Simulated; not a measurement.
Born–Oppenheimer molecular dynamics of Ge2H6 (8 atoms, charge 0, multiplicity 1). It goes on from the last frame of an earlier run, with new velocities.

Method: RHF/def2-SVP.

| Property | Result |
| --- | --- |
| ensemble | NVT, Langevin thermostat |
| time step | 0.5 fs |
| steps asked | 100 |
| set temperature | 100 K |
| friction | 0.02 /fs |
| seed | 222681 |

First frame:

```xyz
8
Properties=species:S:1:pos:R:3
Ge 0.005 0.025 -0.013
H 0.487 0.165 1.421
H 1.038 0.317 -1.104
H -0.944 1.217 -0.113
Ge -1.159 -1.947 -0.824
H -2.212 -2.093 0.315
H -1.908 -1.748 -2.207
H -0.429 -3.335 -0.678
```

What does the run give?

The run went to its last step.

```
steps done                                               : 100
time covered                                             : 50 fs
mean temperature over the second half                    : 144 K
spread of the potential energy over the second half      : 4.6 meV per atom
mean potential energy of the second half above the start : -32.5 meV per atom
```

The mean temperature of the second half is 44 % above the set value. A run of 0.05 ps of so small a system gives no equilibrium averages.

What happens to the structure?

The same pairs are bonded in the first frame and the last. Pairs count as bonded within 1.25 times the sum of covalent radii (0.12 Å more for H–H). The details hang on the random start.

How do temperature and energy run in time?


```
time (fs)  T (K)  potential energy less start (eV)
        0     88                             0.000
        4    204                            -0.107
        8    223                            -0.201
       12    282                            -0.278
       16    248                            -0.286
       20    188                            -0.297
       24    169                            -0.259
       28    125                            -0.234
       32     94                            -0.208
       36    170                            -0.270
       40    202                            -0.318
       44    159                            -0.295
       48    105                            -0.234
```

Time of the run: 3.7 min on 1 thread of Intel(R) Xeon(R) Platinum 8375C CPU @ 2.90GHz (Ice Lake), with other jobs on the host, peak memory 0.22 GiB.
